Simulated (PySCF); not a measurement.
Members of one family of related compounds. Computed with TDDFT wB97X-D/def2-SVPD, vertical, gas phase, core orbitals frozen in the response (PySCF). Geometries: PBE0-D3(BJ)/def2-SVP; one conformer of each isolated species. Triplets are in the Tamm–Dancoff approximation. 'Strongest' means the level of largest summed f among the lowest 15 singlets; it needn't be the same kind of state in each.

Question: Rank by computed energy of the strongest computed level, lowest first.
A. `C=[CH][Cu]<-[S](C)C` (Cu(SMe2)(vinyl))
B. `C[S](C)->[Cu][NH2]` (Cu(SMe2)(NH2))
C. `C[S](C)->[Cu][SH]` (Cu(SMe2)(SH))
D. `C[S](C)->[Cu][F]` (Cu(SMe2)F)

Answer: B (4.62 eV), A (5.38 eV), C (5.65 eV), D (6.42 eV).

| SMILES | strongest (eV) | first f ≥ 0.01 (nm) | HOMO (eV) | f (strongest) | α (au) | S1 mainly |
| --- | --- | --- | --- | --- | --- | --- |
| C[S](C)->[Cu][NH2] | 4.62 | 284 | -7.02 | 0.07 | 81.6 | H→L (41%) |
| C=[CH][Cu]<-[S](C)C | 5.38 | 275 | -7.58 | 0.19 | 98.8 | H→L (85%) |
| C[S](C)->[Cu][SH] | 5.65 | 269 | -7.45 | 0.08 | 94.4 | H→L (63%) |
| C[S](C)->[Cu][F] | 6.42 | 246 | -8.66 | 0.05 | 66.0 | H→L+1 (86%) |

H and L stand for HOMO and LUMO.

- `C[S](C)->[Cu][NH2]`: for S1 the Löwdin share of copper is 20% in HOMO and 38% in LUMO.
- `C=[CH][Cu]<-[S](C)C`: for S1 the Löwdin share of copper is 36% in HOMO and 25% in LUMO.
- `C[S](C)->[Cu][SH]`: for S1 the Löwdin share of copper is 13% in HOMO and 40% in LUMO.
- `C[S](C)->[Cu][F]`: for S1 the Löwdin share of copper is 70% in HOMO and 22% in LUMO+1.

Run times: 4 timed runs behind this (TDDFT wB97X-D/def2-SVPD; inputs of 11 to 15 atoms) took 39 to 86 s of wall time each, on one thread of various AMD EPYC, Arm Neoverse and Intel Xeon processors. The hosts were shared with other jobs, which can slow a run.
